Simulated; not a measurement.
The numbers below are computed, except where a source is named.
Cf80+, 18 electrons, occupied as [Ar]. Code: a radial shooting solver on a logarithmic mesh with Libxc functionals. Model: scalar-relativistic Kohn-Sham, BLYP, spin-polarised, spherical densities, finite nucleus; Fermi nuclear charge, rms radius 5.84 fm (estimated from 0.836 A^(1/3) + 0.57 fm).

Unscreened Slater integrals over Kohn-Sham orbitals (eV). They are taken over the spin-up orbitals. Empty in this configuration: 3d.

| integral | value |
|---|---|
| F0(3p,3p) | 187.59 |
| F2(3p,3p) | 93.014 |
| F0(3p,3s) | 189.40 |
| G1(3p,3s) | 123.11 |
| F0(3p,2p) | 248.89 |
| F2(3p,2p) | 64.528 |
| G0(3p,2p) | 26.349 |
| G2(3p,2p) | 29.122 |
| F0(3p,3d) | 195.67 |
| F2(3p,3d) | 93.656 |
| G1(3p,3d) | 98.916 |
| G3(3p,3d) | 66.651 |
| F0(3s,3s) | 191.75 |
| F0(3s,2p) | 249.75 |
| G1(3s,2p) | 26.957 |
| F0(3s,3d) | 198.42 |
| G2(3s,3d) | 82.418 |
| F0(2p,2p) | 507.80 |
| F2(2p,2p) | 237.92 |
| F0(2p,3d) | 265.24 |
| F2(2p,3d) | 81.473 |
| G1(2p,3d) | 77.706 |
| G3(2p,3d) | 44.733 |
| F0(3d,3d) | 210.34 |
| F2(3d,3d) | 109.13 |
| F4(3d,3d) | 70.706 |

Timing: the calculation behind this needed 0.17 s on one thread (processor not recorded).
